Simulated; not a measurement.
The numbers below are computed, except where a source is named.
Species: the thallium ion Tl4+. Configuration: [Kr] 4d10 4f14 5s2 5p5 5d9 6p1 (not the ground configuration). Code: a radial shooting solver on a logarithmic mesh with Libxc functionals. Model: scalar-relativistic Kohn-Sham, BLYP, spin-polarised, spherical densities, point nucleus; open shells are filled with parallel spins first (spin-orbit coupling, left out, can overturn this in heavy ions).

Unscreened Slater integrals over Kohn-Sham orbitals (eV). They are taken over the spin-up orbitals.

F0(6p,6p): 10.211
F2(6p,6p): 5.6525
F0(6p,5d): 12.277
F2(6p,5d): 4.3394
G1(6p,5d): 1.6711
G3(6p,5d): 1.4841
F0(6p,5p): 12.688
F2(6p,5p): 3.4717
G0(6p,5p): 0.63808
G2(6p,5p): 0.87854
F0(6p,4f): 13.480
F2(6p,4f): 1.6839
G2(6p,4f): 0.39986
G4(6p,4f): 0.37844
F0(5d,5d): 19.438
F2(5d,5d): 10.269
F4(5d,5d): 6.8968
F0(5d,5p): 21.547
F2(5d,5p): 11.000
G1(5d,5p): 13.438
G3(5d,5p): 8.3954
F0(5d,4f): 24.856
F2(5d,4f): 6.1943
F4(5d,4f): 2.9401
G1(5d,4f): 1.9327
G3(5d,4f): 1.8983
G5(5d,4f): 1.5424
F0(5p,5p): 24.716
F2(5p,5p): 13.367
F0(5p,4f): 30.421
F2(5p,4f): 9.4910
G2(5p,4f): 3.4173
G4(5p,4f): 2.9584
F0(4f,4f): 53.195
F2(4f,4f): 26.659
F4(4f,4f): 17.030
F6(4f,4f): 12.343

Derived for the open shells (J is the average intra-shell exchange parameter used in DFT+U). 5p: J = F2/5 = 2.673 eV. 5d: Racah B = F2/49 - 5 F4/441 = 0.1314 eV, C = 35 F4/441 = 0.5474 eV, C/B = 4.17, F4/F2 = 0.672, J = (F2 + F4)/14 = 1.226 eV. 6p: J = F2/5 = 1.130 eV.

Time and hardware: the run behind this took 0.34 s (wall time) on one thread (processor not recorded).
